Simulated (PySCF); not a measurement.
Species: B(SMe2)Cl3, C2H6BCl3S.
SMILES: `CS(C)->B(Cl)(Cl)Cl`

The closed-shell ground state was solved at several levels (PySCF, density fitting, gas phase, non-relativistic). Isolated species at its PBE0-D3(BJ)/def2-SVP geometry, gas phase.

```tsv
level	basis functions	HOMO (eV)	LUMO (eV)	gap (eV)	dipole (D)
PBE0/pcSseg-1	177	-8.17	-0.04	8.13	6.45
wB97X-D/def2-SVPD	216	-10.01	1.38	11.39	6.27
```

(1) Estimate the row for wB97X-D/pcSseg-1, a basis of 177 functions; the other rows only guide the guess.

(2) Over all these levels, which gives the widest orbital gap and which the narrowest?

(3) How far do the dipole and the HOMO energy spread over the levels?

Results:

(1) HOMO -10.08 eV, LUMO 1.74 eV, gap 11.82 eV, dipole 6.58 D.

(2) wB97X-D/pcSseg-1 (range-separated hybrid) has the widest, 11.82 eV, and PBE0/pcSseg-1 (global hybrid, 25 % exact exchange) the narrowest, 8.13 eV. The two share the basis. From the narrowest to the widest the HOMO moves by -1.91 eV and the LUMO by +1.78 eV.

(3) The dipole runs from 6.27 to 6.58 D (mean 6.43 D) and the HOMO from -10.08 to -8.17 eV.

Wall times with 13 atoms in the input: wB97X-D/pcSseg-1 NMR shielding, 27 s; PBE0/pcSseg-1 NMR shielding, 28 s; TDDFT wB97X-D/def2-SVPD, 53 s. They ran on one thread of Arm Neoverse V1. Each time covers all that its run computed. The hosts were shared with other jobs, which can slow a run.
